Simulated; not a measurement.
The numbers below are computed, except where a source is named.
Correlation energies from several functionals, in hartree. Species: Ra [Rn] 7s2; Mg11+ 1s1; No42+ [Kr] 4d10 4f14; Fr4+ [Hg] 6p3; Sr+ [Kr] 5s1. Level of theory: non-relativistic Kohn-Sham, exchange-only B88, spin-polarised, spherical densities, point nucleus (a radial shooting solver on a logarithmic mesh with Libxc functionals). Every spin shell is full or empty, so the densities are truly spherical. Functionals are evaluated on that one density, not self-consistently.

functional,Ra,Mg11+,No42+,Fr4+,Sr+
PW92,-9.1803,-0.052376,-7.6070,-8.8826,-3.4016
VWN5,-9.2162,-0.052296,-7.6325,-8.9186,-3.4170
PBEsol,-6.0688,-0.0087185,-4.6606,-5.8430,-2.0842
LYP,-4.7543,0,-3.5173,-4.5708,-1.8079
AM05,-8.6598,-0.045682,-7.1962,-8.3866,-3.1464
OP (B88),-4.6588,0,-3.5350,-4.4841,-1.7450
TPSS,-5.4228,0,-4.1556,-5.2185,-1.8254
SCAN,-5.4660,0,-4.1441,-5.2509,-1.8256
r2SCAN,-5.4866,0,-4.1367,-5.2698,-1.8411
B95,-6.7556,0,-5.5887,-6.5348,-2.2068
Tao-Mo,-5.3055,0,-4.0740,-5.1108,-1.7449

Time and hardware: 5 timed runs behind this needed 0.04 to 0.28 s of wall time each (median 0.18 s), on one thread (processor not recorded).
